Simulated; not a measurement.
**Nudged elastic band run: H4OPSb**

Input file:

```yaml
crystal:
  periodic: [false, false, false]
  atoms:
    - { symbol: P, position_ang: [-0.812982, 0.282027, -1.38209] }
    - { symbol: O, position_ang: [-0.360644, 0.157251, 0.237715] }
    - { symbol: Sb, position_ang: [1.64307, 0.285913, 0.636003] }
    - { symbol: H, position_ang: [-1.653032, -0.897611, -1.485685] }
    - { symbol: H, position_ang: [-1.980206, 1.12752, -1.221675] }
    - { symbol: H, position_ang: [1.329808, 0.410741, 2.341875] }
    - { symbol: H, position_ang: [1.895187, -1.433842, 0.828157] }
basis:
  gaussian: { orbitals: def2-SVP }
hamiltonian:
  xc: pbe
neb:
  order_check: false
  images: 7
  f_tol: 0.03
  max_iterations: 60
  final_atoms:
    - { symbol: P, position_ang: [-0.72461555, -0.20463358, -1.03024958] }
    - { symbol: O, position_ang: [-0.11734913, -0.27390817, 0.62414821] }
    - { symbol: Sb, position_ang: [2.01835309, 0.50779481, 0.34244778] }
    - { symbol: H, position_ang: [-2.11756398, -0.34634782, -0.57268121] }
    - { symbol: H, position_ang: [-0.88644584, 1.22690595, -1.16684213] }
    - { symbol: H, position_ang: [-0.67661876, 0.1595034, 1.30330308] }
    - { symbol: H, position_ang: [2.56544118, -1.13731557, 0.45417385] }
  initial_path:
    images:
      - { positions_ang: [[-0.812982, 0.282027, -1.38209], [-0.360644, 0.157251, 0.237715], [1.64307, 0.285913, 0.636003], [-1.653032, -0.897611, -1.485685], [-1.980206, 1.12752, -1.221675], [1.329808, 0.410741, 2.341875], [1.895187, -1.433842, 0.828157]] }
      - { positions_ang: [[-0.76370416, 0.1714475, -1.31656423], [-0.37063918, 0.10092295, 0.32382679], [1.6058032, 0.3483458, 0.66912049], [-1.72081603, -0.83932533, -1.36675892], [-1.76982298, 1.15790696, -1.21971547], [1.12257691, 0.34246283, 2.11958816], [1.95780325, -1.3497617, 0.74480318]] }
      - { positions_ang: [[-0.71442633, 0.060868, -1.25103845], [-0.38063435, 0.0445949, 0.40993858], [1.56853639, 0.4107786, 0.70223798], [-1.78860007, -0.78103967, -1.24783284], [-1.55943996, 1.18829391, -1.21775595], [0.91534581, 0.27418465, 1.89730133], [2.0204195, -1.26568139, 0.66144936]] }
      - { positions_ang: [[-0.66514849, -0.0497115, -1.18551268], [-0.39062953, -0.01173315, 0.49605036], [1.53126959, 0.4732114, 0.73535547], [-1.8563841, -0.722754, -1.12890676], [-1.34905694, 1.21868087, -1.21579642], [0.70811472, 0.20590648, 1.67501449], [2.08303575, -1.18160109, 0.57809553]] }
      - { positions_ang: [[-0.61587066, -0.160291, -1.1199869], [-0.40062471, -0.06806121, 0.58216215], [1.49400278, 0.5356442, 0.76847297], [-1.92416814, -0.66446834, -1.00998068], [-1.13867392, 1.24906783, -1.2138369], [0.50088363, 0.1376283, 1.45272765], [2.145652, -1.09752079, 0.49474171]] }
      - { positions_ang: [[-0.64305688, -0.17137665, -1.09755257], [-0.32980581, -0.11952295, 0.59265867], [1.62509036, 0.52868185, 0.66196667], [-1.9725171, -0.58493821, -0.90065581], [-1.0756169, 1.24352736, -1.20208821], [0.20650803, 0.14309708, 1.41537151], [2.2505993, -1.10746948, 0.48459975]] }
      - { positions_ang: [[-0.6702431, -0.18246229, -1.07511824], [-0.25898692, -0.17098469, 0.60315518], [1.75617794, 0.5217195, 0.55546037], [-2.02086606, -0.50540808, -0.79133095], [-1.01255988, 1.23798689, -1.19033951], [-0.08786757, 0.14856585, 1.37801537], [2.35554659, -1.11741818, 0.47445778]] }
      - { positions_ang: [[-0.69742933, -0.19354794, -1.05268391], [-0.18816803, -0.22244643, 0.6136517], [1.88726551, 0.51475715, 0.44895408], [-2.06921502, -0.42587795, -0.68200608], [-0.94950286, 1.23244642, -1.17859082], [-0.38224317, 0.15403462, 1.34065923], [2.46049389, -1.12736688, 0.46431582]] }
      - { positions_ang: [[-0.72461555, -0.20463358, -1.03024958], [-0.11734913, -0.27390817, 0.62414821], [2.01835309, 0.50779481, 0.34244778], [-2.11756398, -0.34634782, -0.57268121], [-0.88644584, 1.22690595, -1.16684213], [-0.67661876, 0.1595034, 1.30330308], [2.56544118, -1.13731557, 0.45417385]] }
```

Launched with:

```bash
$ dft run input.yaml --threads 1 --pin off --max-ram 2048MiB --backend cpu --events-out ev --progress --plain --runs-dir out
```

Output, in part (warnings, iteration lines, the closing report on the highest movable image, with atoms numbered from 0):

```
NEB end point (image 0): max|allowed force component| = 1.841e-2 eV/Å (the criterion of neb.relax_end_points is 1.000e-2)
NEB end point (image 8): max|allowed force component| = 2.013e-2 eV/Å (the criterion of neb.relax_end_points is 1.000e-2)
NEB iter   1: max|band force component| = 1.624e1 eV/Å  barrier→ = 5.8597 eV  barrier← = 4.6955 eV  Δτ_max = 0.2000 Å  (287 SCF iters)
NEB iter   2: max|band force component| = 4.438e0 eV/Å  barrier→ = 2.3281 eV  barrier← = 1.1640 eV  Δτ_max = 0.1987 Å  (225 SCF iters)
NEB iter   3: max|band force component| = 2.196e0 eV/Å  barrier→ = 2.0517 eV  barrier← = 0.8875 eV  Δτ_max = 0.1987 Å  (202 SCF iters)
NEB iter   4: max|band force component| = 1.267e0 eV/Å  barrier→ = 1.8618 eV  barrier← = 0.6976 eV  Δτ_max = 0.1978 Å  (212 SCF iters)
NEB iter   5: max|band force component| = 1.418e0 eV/Å  barrier→ = 1.7421 eV  barrier← = 0.5779 eV  Δτ_max = 0.1013 Å  (208 SCF iters)
NEB iter   6: max|band force component| = 9.383e-1 eV/Å  barrier→ = 1.6771 eV  barrier← = 0.5129 eV  Δτ_max = 0.1009 Å  (195 SCF iters)
NEB iter   7: max|band force component| = 5.703e-1 eV/Å  barrier→ = 1.6222 eV  barrier← = 0.4581 eV  Δτ_max = 0.1003 Å  (196 SCF iters)
NEB iter   8: max|band force component| = 5.589e-1 eV/Å  barrier→ = 1.5624 eV  barrier← = 0.3982 eV  Δτ_max = 0.2000 Å  (201 SCF iters)
NEB iter   9: max|band force component| = 6.720e-1 eV/Å  barrier→ = 1.5002 eV  barrier← = 0.3361 eV  Δτ_max = 0.1000 Å  (214 SCF iters)
NEB iter  10: max|band force component| = 3.045e-1 eV/Å  barrier→ = 1.4499 eV  barrier← = 0.2858 eV  CI = image 5  Δτ_max = 0.2000 Å  (195 SCF iters)
NEB iter  11: max|band force component| = 8.726e-1 eV/Å  barrier→ = 1.7238 eV  barrier← = 0.5596 eV  CI = image 5  Δτ_max = 0.0996 Å  (207 SCF iters)
NEB iter  12: max|band force component| = 4.774e-1 eV/Å  barrier→ = 1.7399 eV  barrier← = 0.5758 eV  CI = image 5  Δτ_max = 0.0500 Å  (189 SCF iters)
NEB iter  13: max|band force component| = 2.753e-1 eV/Å  barrier→ = 1.7493 eV  barrier← = 0.5851 eV  CI = image 5  Δτ_max = 0.0998 Å  (191 SCF iters)
NEB iter  14: max|band force component| = 1.305e-1 eV/Å  barrier→ = 1.7240 eV  barrier← = 0.5599 eV  CI = image 5  Δτ_max = 0.1000 Å  (192 SCF iters)
NEB iter  15: max|band force component| = 9.568e-2 eV/Å  barrier→ = 1.7064 eV  barrier← = 0.5422 eV  CI = image 5  Δτ_max = 0.0996 Å  (191 SCF iters)
NEB iter  16: max|band force component| = 1.114e-1 eV/Å  barrier→ = 1.6960 eV  barrier← = 0.5319 eV  CI = image 5  Δτ_max = 0.0502 Å  (190 SCF iters)
NEB iter  17: max|band force component| = 9.071e-2 eV/Å  barrier→ = 1.6924 eV  barrier← = 0.5282 eV  CI = image 5  Δτ_max = 0.0501 Å  (188 SCF iters)
NEB iter  18: max|band force component| = 8.624e-2 eV/Å  barrier→ = 1.6901 eV  barrier← = 0.5259 eV  CI = image 5  Δτ_max = 0.0250 Å  (190 SCF iters)
NEB iter  19: max|band force component| = 6.552e-2 eV/Å  barrier→ = 1.6889 eV  barrier← = 0.5247 eV  CI = image 5  Δτ_max = 0.0250 Å  (189 SCF iters)
NEB iter  20: max|band force component| = 7.483e-2 eV/Å  barrier→ = 1.6879 eV  barrier← = 0.5237 eV  CI = image 5  Δτ_max = 0.0125 Å  (191 SCF iters)
NEB iter  21: max|band force component| = 7.795e-2 eV/Å  barrier→ = 1.6873 eV  barrier← = 0.5232 eV  CI = image 5  Δτ_max = 0.0125 Å  (190 SCF iters)
NEB iter  22: max|band force component| = 7.544e-2 eV/Å  barrier→ = 1.6868 eV  barrier← = 0.5227 eV  CI = image 5  Δτ_max = 0.0242 Å  (188 SCF iters)
NEB iter  23: max|band force component| = 6.074e-2 eV/Å  barrier→ = 1.6863 eV  barrier← = 0.5221 eV  CI = image 5  Δτ_max = 0.0501 Å  (191 SCF iters)
NEB iter  24: max|band force component| = 4.235e-2 eV/Å  barrier→ = 1.6861 eV  barrier← = 0.5219 eV  CI = image 5  Δτ_max = 0.0493 Å  (188 SCF iters)
NEB iter  25: max|band force component| = 1.171e0 eV/Å  barrier→ = 1.6860 eV  barrier← = 0.5219 eV  CI = image 5  Δτ_max = 0.0247 Å  (177 SCF iters)
NEB iter  26: max|band force component| = 4.318e-1 eV/Å  barrier→ = 1.6860 eV  barrier← = 0.5219 eV  CI = image 5  Δτ_max = 0.0493 Å  (179 SCF iters)
NEB iter  27: max|band force component| = 1.244e-1 eV/Å  barrier→ = 1.6860 eV  barrier← = 0.5219 eV  CI = image 5  Δτ_max = 0.0977 Å  (175 SCF iters)
NEB iter  28: max|band force component| = 6.894e-2 eV/Å  barrier→ = 1.6860 eV  barrier← = 0.5219 eV  CI = image 5  Δτ_max = 0.0729 Å  (175 SCF iters)
NEB iter  29: max|band force component| = 3.063e-2 eV/Å  barrier→ = 1.6860 eV  barrier← = 0.5219 eV  CI = image 5  Δτ_max = 0.0271 Å  (179 SCF iters)
NEB iter  30: max|band force component| = 1.414e-2 eV/Å  barrier→ = 1.6860 eV  barrier← = 0.5219 eV  CI = image 5  Δτ_max = 0.0000 Å  (366 SCF iters)
Total energy: -17924.85224160 eV, -658.7261699774 hartree
Atom 0 at    -0.934260    -0.006411    -1.321468 Å, force    -0.000198     0.000349    -0.000587 eV/Å
Atom 1 at    -0.009002    -0.662268    -0.044222 Å, force     0.000078     0.000063     0.000929 eV/Å
Atom 2 at     1.785136     0.558496     0.613885 Å, force     0.000203    -0.000114    -0.000244 eV/Å
Atom 3 at    -2.243598    -0.388951    -0.831217 Å, force     0.000123    -0.000194    -0.000170 eV/Å
Atom 4 at    -1.133725     1.349270    -0.821087 Å, force    -0.000147    -0.000031     0.000208 eV/Å
Atom 5 at     0.088107    -0.022019     1.131725 Å, force     0.000073    -0.000072    -0.000172 eV/Å
Atom 6 at     2.508542    -0.896118     1.226684 Å, force    -0.000131    -0.000001     0.000036 eV/Å
Dipole moment:    -0.058513     0.249079     0.099859 e Å
```

The forces met the threshold. Neighbouring images differ by up to 1.3 eV, so the band resolves the path poorly. A vibrational analysis at the climbing image gives one clearly imaginary mode, 1182i cm⁻¹: a first-order saddle point. The orbitals stay closed-shell, which can raise the energy where a bond breaks towards radicals; this wasn't checked here.

Final band (atoms are numbered from 1 in the order of the input):

```tsv
image	path coordinate (Å)	energy (eV)	Sb3–H6 (Å)	O2–H6 (Å)
0	0.00	0.00	1.74	2.71
1	0.84	0.00	1.74	2.77
2	1.69	0.04	1.74	2.76
3	2.53	0.10	1.75	2.79
4	3.37	0.37	1.71	2.35
5	4.21	1.69	1.87	1.34
6	4.78	1.28	2.49	0.99
7	5.36	1.21	2.80	0.98
8	5.93	1.16	2.88	0.98
```

The run took 7.3 min on 1 thread of Arm Neoverse V1, with other jobs on the host, peak memory 0.14 GiB.
